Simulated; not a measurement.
Values are calculated unless marked as measured or tabulated.
Species: Db+. Configuration: [Rn] 5f14 6d2 7s2. Level of theory: Dirac Kohn-Sham, PBE, spin-unpolarised, spherical densities, point nucleus; open shells fill j = l - 1/2 first (a radial shooting solver on a logarithmic mesh with Libxc functionals).

Unscreened Slater integrals over Kohn-Sham orbitals (eV). Large and small components are both included. Empty in this configuration: 6d5/2.

\begin{tabular}{lr}
integral & value \\ \hline
F0(6d3/2,6d3/2) & 11.129 \\
F2(6d3/2,6d3/2) & 5.7786 \\
F0(6d3/2,7s1/2) & 9.3452 \\
G2(6d3/2,7s1/2) & 3.5196 \\
F0(6d3/2,5f7/2) & 14.110 \\
F2(6d3/2,5f7/2) & 4.1415 \\
G3(6d3/2,5f7/2) & 1.5191 \\
G5(6d3/2,5f7/2) & 1.1640 \\
F0(6d3/2,5f5/2) & 14.157 \\
F2(6d3/2,5f5/2) & 4.0277 \\
G1(6d3/2,5f5/2) & 1.7541 \\
G3(6d3/2,5f5/2) & 1.4051 \\
F0(6d3/2,6d5/2) & 10.718 \\
F2(6d3/2,6d5/2) & 5.5363 \\
G2(6d3/2,6d5/2) & 5.5145 \\
G4(6d3/2,6d5/2) & 3.6217 \\
F0(7s1/2,7s1/2) & 8.4201 \\
F0(7s1/2,5f7/2) & 10.706 \\
G3(7s1/2,5f7/2) & 0.50833 \\
F0(7s1/2,5f5/2) & 10.730 \\
G3(7s1/2,5f5/2) & 0.48297 \\
F0(7s1/2,6d5/2) & 9.1289 \\
G2(7s1/2,6d5/2) & 3.7939 \\
F0(5f7/2,5f7/2) & 27.028 \\
F2(5f7/2,5f7/2) & 13.509 \\
F4(5f7/2,5f7/2) & 8.8817 \\
F6(5f7/2,5f7/2) & 6.5485 \\
F0(5f7/2,5f5/2) & 27.410 \\
F2(5f7/2,5f5/2) & 13.706 \\
F4(5f7/2,5f5/2) & 9.0158 \\
G2(5f7/2,5f5/2) & 13.675 \\
G4(5f7/2,5f5/2) & 8.9993 \\
G6(5f7/2,5f5/2) & 6.6383 \\
F0(5f7/2,6d5/2) & 13.239 \\
F2(5f7/2,6d5/2) & 3.6026 \\
F4(5f7/2,6d5/2) & 1.7544 \\
G1(5f7/2,6d5/2) & 1.5189 \\
G3(5f7/2,6d5/2) & 1.2209 \\
G5(5f7/2,6d5/2) & 0.94262 \\
F0(5f5/2,5f5/2) & 27.809 \\
F2(5f5/2,5f5/2) & 13.924 \\
F4(5f5/2,5f5/2) & 9.1681 \\
F0(5f5/2,6d5/2) & 13.278 \\
F2(5f5/2,6d5/2) & 3.4968 \\
F4(5f5/2,6d5/2) & 1.6748 \\
G1(5f5/2,6d5/2) & 1.3663 \\
G3(5f5/2,6d5/2) & 1.1249 \\
G5(5f5/2,6d5/2) & 0.87546 \\
F0(6d5/2,6d5/2) & 10.352 \\
F2(6d5/2,6d5/2) & 5.3578 \\
F4(6d5/2,6d5/2) & 3.5130 \\
\end{tabular}

The calculation behind this took 0.26 s of wall time on one thread (processor not recorded).
